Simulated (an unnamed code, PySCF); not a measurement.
Pulling on the Ge1–H2 bond in GeH4 (SMILES [GeH4]) (multiplicity 1 held, fragments rigid). Energies count from the point at 1.536 Å.
Geometry at that point (charge 0, multiplicity 1):
```xyz
5

Ge     0.00000     0.00000     0.00000
H     -0.61591    -0.88212    -1.09605
H      0.57332    -0.89073     1.11207
H     -1.08236     0.91831     0.58651
H      1.12495     0.85454    -0.60253
```

R- and RO- levels are restricted; in cc, def2 and unpolarised 6-31G sets they are followed outwards from rest. U- levels take the lowest unrestricted solution at each point, which mixes spins at long bonds. Levels need not reach the same state.

Correlated levels freeze the cores. Filled d and f shells under p-block atoms count as core. Rows in 3-21G, LANL2DZ carry no dispersion term and start afresh at each structure; the Pople sets are all-electron and without relativity. LANL2DZ brings its own core potentials from Na on.

Codes used: unnamed code (Gaussian orbitals); PySCF for 3-21G rows, LANL2DZ rows. Values without a source in brackets are computed.

Question: One of these levels gives 173.90 kcal/mol for the energy at R = 4.915 Å. Which?
(A) U-HF/LANL2DZ
(B) R-CCSD(T)/cc-pVTZ
(C) U-r2SCAN/cc-pVTZ
(D) R-HF/3-21G

Answer: D, R-HF/3-21G. The others give 66.94 (U-HF/LANL2DZ), 86.78 (U-r2SCAN/cc-pVTZ), 78.82 (R-CCSD(T)/cc-pVTZ). This far out on a bond-breaking curve restricted coupled cluster turns over or ends too high, so the R-CCSD(T) value reflects a failure of the method and is not the bond's true energy.

Doubts at one or more of the structures used: a restricted determinant that unrestricted orbitals would lower (R-HF/3-21G, R-CCSD(T)/cc-pVTZ); a spin-contaminated determinant (U-HF/LANL2DZ, U-r2SCAN/cc-pVTZ); other coupled-cluster roots lie near (R-CCSD(T)/cc-pVTZ); T1 above 0.05 (R-CCSD(T)/cc-pVTZ).

The unnamed code is an electronic-structure program.
